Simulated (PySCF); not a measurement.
## NMR parameters of W(C2H4)(CO)5

W(C2H4)(CO)5, C7H4O5W.

Geometry:
```json
{"atom": "W1", "x (Å)": "0.001", "y (Å)": "0.001", "z (Å)": "-0.526"}
{"atom": "C2", "x (Å)": "0.001", "y (Å)": "-0.695", "z (Å)": "1.797"}
{"atom": "C3", "x (Å)": "-0.014", "y (Å)": "0.690", "z (Å)": "1.799"}
{"atom": "H4", "x (Å)": "-0.920", "y (Å)": "-1.259", "z (Å)": "1.966"}
{"atom": "H5", "x (Å)": "0.933", "y (Å)": "-1.238", "z (Å)": "1.973"}
{"atom": "H6", "x (Å)": "0.906", "y (Å)": "1.252", "z (Å)": "1.976"}
{"atom": "H7", "x (Å)": "-0.946", "y (Å)": "1.235", "z (Å)": "1.971"}
{"atom": "C8", "x (Å)": "-0.009", "y (Å)": "0.004", "z (Å)": "-2.545"}
{"atom": "O9", "x (Å)": "-0.020", "y (Å)": "0.004", "z (Å)": "-3.692"}
{"atom": "C10", "x (Å)": "2.061", "y (Å)": "0.008", "z (Å)": "-0.485"}
{"atom": "O11", "x (Å)": "3.206", "y (Å)": "0.011", "z (Å)": "-0.463"}
{"atom": "C12", "x (Å)": "-2.060", "y (Å)": "-0.008", "z (Å)": "-0.484"}
{"atom": "O13", "x (Å)": "-3.205", "y (Å)": "-0.012", "z (Å)": "-0.461"}
{"atom": "C14", "x (Å)": "-0.001", "y (Å)": "2.064", "z (Å)": "-0.643"}
{"atom": "O15", "x (Å)": "0.001", "y (Å)": "3.204", "z (Å)": "-0.731"}
{"atom": "C16", "x (Å)": "0.014", "y (Å)": "-2.061", "z (Å)": "-0.650"}
{"atom": "O17", "x (Å)": "0.024", "y (Å)": "-3.200", "z (Å)": "-0.741"}
```

GIAO calculations in PySCF 2.14.0 with density-fitted response routines on the PBE0-D3(BJ)/def2-SVP structure: isolated species, scalar relativity only through the core potential, equivalent atoms averaged; basis pcSseg-1 (def2-TZVP on W).

(1) Give the isotropic shieldings (ppm) with KT2, PBE0.

(2) And the chemical shifts, against references computed in the same way?

(3) Which part of the shielding of O9 depends on the functional?

Results:

(1) 
| atoms | environment | KT2 | PBE0 |
| --- | --- | --- | --- |
| O9 | oxygen bonded to C | -73.2 | -92.0 |
| O11/O13/O15/O17 | oxygen bonded to C | -66.2 | -84.3 |
| C8 | carbon bonded to O, W | -15.0 | -36.5 |
| C10/C12/C14/C16 | carbon bonded to O, W | -9.7 | -31.7 |
| C2/C3 | carbon bonded to C, W, 2 H | 120.9 | 118.5 |
| H4/H5/H6/H7 | hydrogen on a carbon bonded to C, W | 27.57 | 27.68 |
| HOMO–LUMO gap (eV) | – | 3.22 | 4.84 |

(2) 
```tsv
atoms	nucleus, reference	KT2	PBE0
O9	17O, H2O	403.9	426.6
O11/O13/O15/O17	17O, H2O	396.8	418.8
C8	13C, TMS	198.3	220.9
C10/C12/C14/C16	13C, TMS	192.9	216.1
C2/C3	13C, TMS	62.3	65.9
H4/H5/H6/H7	1H, TMS	3.60	3.59
```

(3) Diamagnetic: KT2 402, PBE0 400 ppm; paramagnetic: KT2 -475, PBE0 -492 ppm. The diamagnetic part, set mainly by inner electrons, hardly moves; the paramagnetic part goes with low-lying magnetically allowed excitations and carries the spread.

W is described by an effective core potential, so it has no shielding of its own here; spin–orbit effects on the atoms bonded to it, which can be large, are absent, and the values of these neighbours are rough. The averaged O atoms aren't alike in the static structure (σ from -75 to -58 ppm); the average presumes fast exchange among these sites. Unscaled 17O shifts of doubly bonded oxygen tend to come out too high, by tens of ppm or more. Experimental scales use liquid or dissolved standards, which lie at an offset from isolated H2O (liquid H2O: subtract about 36 ppm).

Wall times with 17 atoms in the input: KT2/pcSseg-1 W:def2-TZVP NMR shielding, 1.7 min; PBE0/pcSseg-1 W:def2-TZVP NMR shielding, 1.9 min. They ran on one thread of Arm Neoverse V1. Each time covers all that its run computed. The hosts were shared with other jobs, which can slow a run.
